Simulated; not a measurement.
Results of a calculation; reference values are marked as such.
Cm, configuration [Rn] 5f7 6d1 7s2 (the NIST ground configuration).

Level of theory: scalar-relativistic Kohn-Sham, r2SCAN, spin-unpolarised, spherical densities, finite nucleus; meta-GGA in the generalised Kohn-Sham scheme; Fermi nuclear charge, rms radius 5.8153 fm (a radial shooting solver on a logarithmic mesh with Libxc functionals).

Energy parts (eV):
part                       energy
total                  -849073.95
kinetic                1016097.84
electron-nucleus      -2165044.94
Hartree                 313748.07
exchange-correlation    -13874.92

Orbitals (lengths in bohr, moments of r in powers of bohr; <r^-3> diverges for s and p1/2):
orbital  occ.  eigenvalue (eV)  <r^-3>      <r^2>
1s          2        -128843.8       -  0.0002317
2s          2        -24533.56       -   0.003440
2p          6        -20073.16   57080   0.003149
3s          2        -6298.278       -    0.02202
3p          6        -5068.556   14110    0.02403
3d         10        -4066.059    1501    0.02011
4s          2        -1656.585       -     0.1007
4p          6        -1254.277    3795     0.1187
4d         10        -870.8632   371.8     0.1289
4f         14        -474.0839   84.42     0.1251
5s          2        -378.6919       -     0.4228
5p          6        -252.1470   931.6     0.5390
5d         10        -123.5061   76.37     0.7355
6s          2         -57.2452       -      2.040
6p          6         -26.8644   147.8      3.186
5f          7          -6.7844   8.581      1.870
7s          2          -4.6229       -      16.99
6d          1          -1.9126   4.189      12.24

The highest occupied level is 6d at -1.913 eV. Summed over all electrons, <r^2> = 98.31 bohr^2, which gives a Langevin (diamagnetic) susceptibility term of -77.9 x 10^-6 cm^3/mol. The electron density at the nucleus is 9.647e+06 e/bohr^3 (large components only). The density falls to 0.001 e/bohr^3 at r = 5.25 bohr.

Cost: the run behind this took 0.21 s of wall time on one thread (processor not recorded).
